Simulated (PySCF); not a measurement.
Compound: ZrCp2Cl2, C10H10Cl2Zr (singlet state).
Cartesian coordinates in Å at the PBE0-D3(BJ)/def2-SVP level; atoms count from 1:
```
atom  x, y, z in Å
Zr1    0.681   -0.035   -0.001
C2    -1.337    0.230    1.470
C3    -0.412    1.216    1.878
C4     0.702    0.556    2.463
C5     0.472   -0.830    2.396
C6    -0.778   -1.041    1.759
H7    -2.308    0.412    1.014
H8    -0.530    2.294    1.771
H9     1.595    1.042    2.852
H10    1.157   -1.609    2.725
H11   -1.238   -2.008    1.557
C12   -1.205   -0.610   -1.534
C13   -0.057   -1.184   -2.121
C14    0.805   -0.133   -2.521
C15    0.174    1.093   -2.210
C16   -1.059    0.806   -1.583
H17   -2.060   -1.154   -1.135
H18    0.152   -2.248   -2.214
H19    1.791   -0.251   -2.966
H20    0.590    2.084   -2.378
H21   -1.782    1.541   -1.232
Cl22   2.313    1.742   -0.007
Cl23   2.193   -1.923   -0.004
```

Method used: PBE0-D3(BJ)/def2-SVP geometry optimisation, gas phase, def2 core potentials past Kr (PySCF).

Masses are those of the commonest isotopes; rigid-rotor values at the optimised geometry. The values belong to one conformer.

**Question.** Give the principal moments of inertia and the rotational constants in MHz.

**Answer.** Ia = 729.72, Ib = 887.47, Ic = 920.38 u·Å²; 505379 MHz·u·Å²/I gives A = 692.6, B = 569.5, C = 549.1 MHz.

**Question.** What kind of rotor is it?

**Answer.** An asymmetric top; Ray's κ = -0.716.

**Question.** What does the inertial defect say?

**Answer.** Not planar: Δ = Ic − Ia − Ib = -696.80 u·Å². For a rigid frame Δ = −2 Σ m c², so Σ m c² = 348.40 u·Å² lies off the ab plane: 26.53 from hydrogen and 321.88 from heavier atoms. The atom farthest from that plane is 2.22 Å away.

**Question.** List the rotational levels J(Ka,Kc) to J = 5 (MHz).

**Answer.** Above 0(0,0):
J = 1: 1(0,1) 1119, 1(1,1) 1242, 1(1,0) 1262
J = 2: 2(0,2) 3353, 2(1,2) 3458, 2(1,1) 3520, 2(2,1) 3889, 2(2,0) 3891
J = 3: 3(0,3) 6700, 3(1,3) 6782, 3(1,2) 6904, 3(2,2) 7244, 3(2,1) 7256, 3(3,1) 7912, 3(3,0) 7912
J = 4: 4(0,4) 11153, 4(1,4) 11211, 4(1,3) 11414, 4(2,3) 11717, 4(2,2) 11750, 4(3,2) 12391, 4(3,1) 12392, 4(4,1) 13320, 4(4,0) 13320
J = 5: 5(0,5) 16706, 5(1,5) 16745, 5(1,4) 17046, 5(2,4) 17305, 5(2,3) 17377, 5(3,3) 17990, 5(3,2) 17994, 5(4,2) 18918, 5(4,1) 18918, 5(5,1) 20113, 5(5,0) 20113

**Question.** Predict some low-J microwave lines.

**Answer.** The dipole components are |μa| = 0.04 D, |μb| = 4.55 D, |μc| = 0.22 D. The squared components, which scale the intensities, stand as 0.00 : 1.00 : 0.00 (a : b : c). Some lines, for components of 0.1 D or more:

```csv
type,branch,"J(Ka,Kc)",MHz,lower level (cm⁻¹)
b,Q,"5(2,3) ← 5(1,4)",331,0.569
b,Q,"2(2,0) ← 2(1,1)",372,0.117
b,R,"2(0,2) ← 1(1,1)",2112,0.041
b,R,"2(1,2) ← 1(0,1)",2340,0.037
c,R,"3(1,2) ← 2(0,2)",3551,0.112
b,R,"3(2,1) ← 2(1,2)",3798,0.115
b,R,"3(3,1) ← 2(2,0)",4021,0.130
b,R,"3(3,0) ← 2(2,1)",4024,0.130
b,R,"4(2,2) ← 3(1,3)",4968,0.226
c,R,"4(3,2) ← 3(2,2)",5146,0.242
b,R,"4(4,1) ← 3(3,0)",5408,0.264
```

Stationary, but not proved a minimum. Zero-point vibration and centrifugal distortion are left out. Quadrupole hyperfine structure (35Cl) is left out.

The run took 13 min wall, 18 min CPU on 2 threads, Arm Neoverse V1 (aarch64), no GPU, shared host with 32 logical CPUs at a one-minute load of 9.9, and the process peaked at 1.7 GiB of memory. These figures are those of the optimisation.
